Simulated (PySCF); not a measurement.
Correlation energy of Hg⁵⁰⁺ (mercury, charge +50)

[Ar] 3d10 4s2, closed-shell 1S. Calculation: PySCF 2.14, in an uncontracted even-tempered set (18 s from 6.6 bohr⁻², ratio 2.5; 14 p from 8.6 bohr⁻², ratio 2.5; 8 d from 15 bohr⁻², ratio 2.5; 4 f from 39 bohr⁻², ratio 2.7; 4 g from 58 bohr⁻², ratio 2.7); scalar relativity by spin-free X2C-1e. Frozen: [Ne]; 20 electrons correlated; the 32 highest virtual orbitals of each spin left out.

```json
{"level": "CCSD", "correlation energy (mhartree)": "-977.41"}
{"level": "(T)", "correlation energy (mhartree)": "-1.27"}
{"level": "CCSD(T)", "correlation energy (mhartree)": "-978.68"}
```

Diagnostics: T1 = 0.00018, D1 = 0.0007, largest double amplitude 0.031.

Cost of the coupled-cluster step: 51 s of wall time on 2 threads of Neoverse-V2 (shared host), for 20 correlated electrons.

Iterations:

```
CC2 = 0
CCSD nocc = 10, nmo = 127
frozen orbitals [0, 1, 2, 3, 4, 132, 133, 134, 135, 136, 137, 138, 139, 140, 141, 142, 143, 144, 145, 146, 147, 148, 149, 150, 151, 152, 153, 154, 155, 156, 157, 158, 159, 160, 161, 162, 163]
max_cycle = 100
direct = 0
conv_tol = 1e-08
conv_tol_normt = 1e-06
diis_space = 8
diis_start_cycle = 0
Init t2, MP2 energy = -17769.8674706749  E_corr(MP2) -0.988400697513699
Init E_corr(CCSD) = -0.988400697513784
cycle = 1  E_corr(CCSD) = -0.975930252871718  dE = 0.0124704446  norm(t1,t2) = 0.00491905
cycle = 2  E_corr(CCSD) = -0.977319113940124  dE = -0.00138886107  norm(t1,t2) = 0.000897204
cycle = 3  E_corr(CCSD) = -0.977400964688915  dE = -8.18507488e-05  norm(t1,t2) = 0.000159267
cycle = 4  E_corr(CCSD) = -0.977408467721679  dE = -7.50303276e-06  norm(t1,t2) = 1.94488e-06
cycle = 5  E_corr(CCSD) = -0.977407866956699  dE = 6.0076498e-07  norm(t1,t2) = 8.29404e-08
cycle = 6  E_corr(CCSD) = -0.977407866817615  dE = 1.39083967e-10  norm(t1,t2) = 1.37646e-09
CCSD converged
E(CCSD) = -17769.85647784418  E_corr = -0.9774078668176149
CCSD(T) correction = -0.0012685296317842
```

At this charge the one-electron X2C treatment keeps the bare 1/r₁₂, with no two-electron picture change or Breit term. The effect here is smaller than on the frozen 1s shell; and a scalar Hamiltonian misses the large spin-orbit splitting of the p shells, which matters for ns² → np² pairs.
